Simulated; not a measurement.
Species: Zr2O4 started as a ring, charge 0, multiplicity 1, gas phase. Level: B3LYP-D3(BJ)/def2-TZVP // PBE-D3(BJ)/def2-SVP. B3LYP has the VWN-RPA correlation part, as in Gaussian. The multiplicity was assumed; other spin states weren't computed. def2 core potentials replace the inner electrons of Zr. 1 Ha = 27.2114 eV.

Relaxed geometry of the parent:
```xyz
6

Zr     1.4949     0.0039    -0.1068
Zr    -1.4948    -0.0039     0.1068
O     -0.0030     1.3074     0.0054
O      0.0030    -1.3074    -0.0054
O      2.3639    -0.0005     1.4432
O     -2.3640     0.0005    -1.4431
```

```
state (all at the geometry of the parent)  total energy (Ha)
-----------------------------------------  -----------------
parent, N electrons                               -395.46710
N − 1 electrons                                   -395.12640
N + 1 electrons                                   -395.52134
```

Problem. Work out the vertical ionisation energy, the vertical electron affinity, and from them the chemical potential μ = −(IE + EA)/2, the hardness η = IE − EA and the electrophilicity μ²/(2η).

Solution. IE = E(N − 1) − E(N) = 0.34070 Ha = 9.27 eV. EA = E(N) − E(N + 1) = 0.05424 Ha = 1.48 eV. Both are measured against an electron at rest far away. Fundamental gap IE − EA = 7.79 eV. The basis has no diffuse functions, which puts the anion too high, so the affinity is too small and the gap too large. μ = −(9.27 + 1.48)/2 = -5.38 eV. η = 7.79 eV. μ²/(2η) = 1.86 eV.
